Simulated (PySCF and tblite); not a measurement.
Values are calculated unless marked as measured or tabulated.
System: C₆H₉B, numbered as in [BH:1]1[CH:2]=[CH:3][CH:4]=[CH:5][CH2:6][CH2:7]1.

Motion: inversion of the 7-membered ring (1–2–3–4–5–6–7). GFN2-xTB gives an electronic barrier of 7.0 kcal/mol.

Task: What does revPBE/pcSseg-1 + D3(BJ) give on GFN2-xTB geometries?

Result: A barrier of 7.2 kcal/mol, 0.3 above the tight-binding barrier (from unrounded values) and, with GFN2-xTB thermal terms, ΔG‡(298 K) = 7.3 kcal/mol and k = 5.1×10⁷ s⁻¹ (2 equivalent paths).

Programs: tblite and PySCF.

Time and hardware: the calculation behind this (16 atoms in its input) needed 79 s of wall time on one thread of Arm Neoverse V1, with a peak memory of 0.59 GiB. The host was shared with other jobs.
